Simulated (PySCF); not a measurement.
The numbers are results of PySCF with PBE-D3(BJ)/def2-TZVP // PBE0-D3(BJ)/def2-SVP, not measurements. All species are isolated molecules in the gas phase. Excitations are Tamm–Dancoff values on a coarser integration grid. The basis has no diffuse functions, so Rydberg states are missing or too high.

Reference species (SMILES): `c1cccc2c1[SiH2]C=C2` (neutral, multiplicity 1).

- brightest of the four lowest singlets (TDA): 5.32 eV
- T1 excitation (TDA): 2.95 eV
- S1 excitation (TDA): 4.14 eV

After one change: the brightest of the four lowest singlets (TDA) increases by 0.04 eV; the T1 excitation (TDA) goes up by 0.07 eV; the S1 excitation (TDA) increases by 0.11 eV.

Problem. Name the change that produced these shifts. The new species is one of these.
(A) `O=S1(=O)C=Cc2ccccc21`
(B) `[CH]1=Cc2cccc[c]2[GeH2]1`
(C) `Cn1ccc2ccccc21`
(D) `c1ccc2[se]ccc2c1`

Solution. B, `[CH]1=Cc2cccc[c]2[GeH2]1`
